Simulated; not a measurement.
Results at the PBE0-D4/def2-TZVP geometry: size of the dipole moment (B3LYP/def2-TZVPP) 2.27 D; HOMO energy (ωB97M-V/def2-TZVPP) -11.46 eV; HOMO energy (PBE0/def2-TZVPP) -9.08 eV.

Each molecule was computed in one conformer, which needn't be the lowest.

Question: Which molecule gave them?
A. `[F][Ta]([F])([Cl])([Cl])[Cl]`
B. `C[O][Ta]([OH])([OH])([F])[F]`
C. `C[N](C)[Ta](=[NH])([F])[Cl]`
D. `[NH2][Ta]([NH2])([NH2])=[O]`

Answer: B. The others give `[NH2][Ta]([NH2])([NH2])=[O]`: 3.88, -9.22, -6.93; `[F][Ta]([F])([Cl])([Cl])[Cl]`: 0.67, -11.66, -9.48; `C[N](C)[Ta](=[NH])([F])[Cl]`: 3.02, -9.60, -7.36.

B3LYP here is the variant with VWN-RPA as its local correlation; programs differ in this.

Wall times of runs on species here: PBE0-D4/def2-TZVP vibrational analysis (3 runs), 2.6 to 4 min each. They ran on 3 to 4 threads of Arm Neoverse V1 (where recorded), plus one NVIDIA H100 GPU for one of the runs. Some shared hosts and GPUs; development build.
